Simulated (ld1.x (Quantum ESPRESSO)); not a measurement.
# Before and after: TM potential for Cm

```json
{"Element": "curium", "Generator": "ld1.x (Quantum ESPRESSO) 7.5", "Type": "norm-conserving Troullier–Martins (Kleinman–Bylander form)", "Functional": "PBEsol", "Relativity": "scalar-relativistic", "Frozen core": "[Rn]", "Valence charge": "10", "Reference configuration": "5f7 6d1 7s1 7p1", "Partial waves": "7s (bound): rc 2.75 bohr; 7p (bound): rc 3.25 bohr; 6d (bound): rc 3.85 bohr; 5f (bound): rc 1.35 bohr", "Local potential": "all-electron potential smoothed inside 3.05 bohr (lloc = -2)", "Core correction": "Bessel-smoothed model core, default radius (core density twice the valence density)"}
```

All-electron outer shells of the reference configuration (PBEsol, scalar-relativistic, ld1.x):

| shell | level (eV) | outermost node (bohr) | outermost maximum (bohr) |
| --- | --- | --- | --- |
| 6s | -57.72 | 0.72 | 1.23 |
| 6p | -27.57 | 0.82 | 1.49 |
| 5f | -8.39 | 0.40 | 0.91 |
| 7s | -5.52 | 1.60 | 3.19 |
| 6d | -3.23 | 0.98 | 2.19 |
| 7p | -1.81 | 2.05 | 4.64 |

Change: wave 5f (bound): rc 1.35 bohr becomes 5f (bound): rc 0.94 bohr.

Cutoffs: the cutoffs (Ry, on a coarse ladder) from which the occupation-weighted sum of valence levels, in a spherical-Bessel basis at the reference potential, stays within 10 and 1 mRy of its value at 400 Ry; they do not see the model core or the augmentation charge, which bear on the density cutoff. Errors are all-electron minus pseudo energies relative to the spin-unpolarised reference configuration.

Predict the effect on cutoff, ghosts and configuration errors.

The potential gets harder (140 Ry and 160 Ry → 230 Ry and 260 Ry); the errors of the 7 common tests hardly move; neither file shows a bound ghost. A smaller radius makes the pseudo-wave follow the all-electron one further in, where it bends more sharply, so more plane waves are needed.

```csv
quantity,base,changed
"cutoff, loose",140 Ry,230 Ry
"cutoff, tight",160 Ry,260 Ry
loose cutoff by channel (10 mRy a level),"s 6 Ry, p 6 Ry, d 10 Ry, f 120 Ry","s 6 Ry, p 6 Ry, d 10 Ry, f 180 Ry"
bound ghosts,none,none
"error for 5f7 6d1 7s2 7p0, meV [ΔE -3.59 eV]",-3.4,-3.4
"error for 5f7 6d1 7s1 7p0, meV [ΔE 3.59 eV]",-3.8,-3.8
"error for 5f7 6d1 7s0 7p0, meV [ΔE 16.39 eV]",-37,-37
"error for 5f6 6d2 7s2 7p0, meV [ΔE 2.69 eV]",-499,-506
"error for 5f8 6d0 7s1 7p0, meV [ΔE -0.55 eV]",-588,-601
"error for 5f7 6d2 7s0 7p0, meV [ΔE 5.73 eV]",-34,-34
"error for 5f7 6d1 7s0 7p1, meV [ΔE 8.10 eV]",+3.1,+3.1
s: phases at 4.18 bohr within 0.05 rad from the reference energy up to (Ry; the scan ends near 5),0.3,0.3
p: phases at 4.18 bohr within 0.05 rad from the reference energy up to (Ry; the scan ends near 5),0.1,0.1
d: phases at 4.18 bohr within 0.05 rad from the reference energy up to (Ry; the scan ends near 5),0.9,0.9
f: phases at 4.18 bohr within 0.05 rad from the reference energy up to (Ry; the scan ends near 5),0.4,n/a
```

Time and hardware: of two timed runs behind this, the shorter took 3 s of wall time and the longer 4.4 s, on one thread (processor not recorded).
